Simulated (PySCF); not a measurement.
**Finite-field polarisability of Si (silicon, neutral)**

[Ne] 3s2 3p2, high-spin 3P determinant. Computed with PySCF 2.14 in aug-cc-pVQZ-DK (7s6p4d3f2g, 84 functions), with the spin-free X2C one-electron Hamiltonian (Gaussian nucleus). Frozen: [Ne]. Energy changes in a uniform field (μhartree):

| axis | F (au) | HF | MP2 | CCSD | CCSD(T) |
| --- | --- | --- | --- | --- | --- |
| x | 0.0025 | -101.504 | -100.650 | -99.419 | -99.654 |
| x | 0.005 | -406.222 | -402.837 | -397.907 | -398.848 |
| y | 0.0022 | -100.405 | -98.712 | -97.666 | -97.835 |
| y | 0.0044 | -402.242 | -395.464 | -391.278 | -391.961 |

By symmetry the remaining axis equals y.

(1) Derive α along x at CCSD(T) from the two fields.

(2) And the mean polarisability at each level?

Results:

(1) With ΔE = −αF²/2 − γF⁴/24, α = −(16 ΔE(F) − ΔE(2F))/(6F²) = 31.88 bohr³.

(2) The components xx, yy, zz at CCSD(T) are 31.88, 40.41, 40.41, the third axis being equal by symmetry to one of the two computed. Means: HF 38.47, MP2 37.91, CCSD 37.49, CCSD(T) 37.57 bohr³. Reference: 37.3 ± 0.7 bohr³ (recommended; Schwerdtfeger and Nagle, table of static dipole polarizabilities (2023 update)).
